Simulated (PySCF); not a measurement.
Isomers of C6H7F3OS, one GFN2-xTB conformer each. Single-point energies are computed at PBE0/pcSseg-1 (PySCF, gas phase, no added dispersion term), electronic only.

Task: Rank them by PBE0/pcSseg-1 energy, lowest first (kJ/mol).
A. `[O:1]=[S@@:2]1[CH2:3][CH2:4][C@@H:5]([C:6]([F:7])=[C:8]([F:9])[F:10])[CH2:11]1` with C4–C5–C6–F7 59°, O1–S2–C3–C4 -118°, S2–C3–C4–C5 37°, C3–C4–C5–C6 -172°, C4–C5–C11–S2 43°
B. `[O:1]=[C:2]1[CH2:3][CH2:4][S:5][CH2:6][C@@H:7]1[C:8]([F:9])([F:10])[F:11]` with O1–C2–C3–C4 -116°, C2–C3–C4–S5 -64°, C3–C4–S5–C6 59°, C4–S5–C6–C7 -59°
C. `[CH2:1]=[CH:2]/[C:3](=[CH:4]/[S@:5]([CH3:6])=[O:7])[C:8]([F:9])([F:10])[F:11]` with C1–C2–C3–C4 -177°, C3–C4–S5–C6 -87°
D. `[O:1]=[C:2]1[CH2:3][CH2:4][S:5][C@H:6]([C:7]([F:8])([F:9])[F:10])[CH2:11]1` with O1–C2–C3–C4 -121°, C2–C3–C4–S5 -62°, C3–C4–S5–C6 54°, C4–S5–C6–C7 74°

Result: D (0.0), B (4.4), A (288.4), C (305.7).

As drawn, the lowest has a C=O bond, which the highest lacks; the highest has an S=O bond and a C=C bond outside aromatic rings, which the lowest lacks. Neighbours about 10 kJ/mol apart or less (O=C1CCS[C@H](C(F)(F)F)C1 and O=C1CCSC[C@@H]1C(F)(F)F) can change places with a better method, another conformer or zero-point energy. GFN2-xTB itself gives, in the same order: 0.0, 0.1, 113.3, 209.9. Both levels put the same isomer lowest; measured from each level's own lowest isomer, the values differ by up to 175.1 kJ/mol (O=[S@@]1CC[C@@H](C(F)=C(F)F)C1: 113.3 against 288.4).

Task: Which frontier levels, dipoles and rotational constants go with these structures?

Result: 
```tsv
SMILES	HOMO (eV, PBE0/pcSseg-1)	LUMO (eV)	dipole (D)	A, B, C (MHz)
O=C1CCS[C@H](C(F)(F)F)C1	-7.26	-0.90	3.05	1318, 945.4, 702.8
O=C1CCSC[C@@H]1C(F)(F)F	-7.13	-1.15	3.31	1630, 720.7, 570.1
O=[S@@]1CC[C@@H](C(F)=C(F)F)C1	-6.71	0.09	2.84	2053, 474.2, 446.6
C=C/C(=C/[S@](C)=O)C(F)(F)F	-6.92	-2.03	3.17	1668, 635.7, 552.4
```

Cost: 4 timed runs behind this (PBE0/pcSseg-1 NMR shielding; inputs of 18 atoms) needed 46 to 82 s of wall time each, on one thread of Arm Neoverse N1 or Arm Neoverse V1 (where recorded). Some hosts were shared with other jobs.
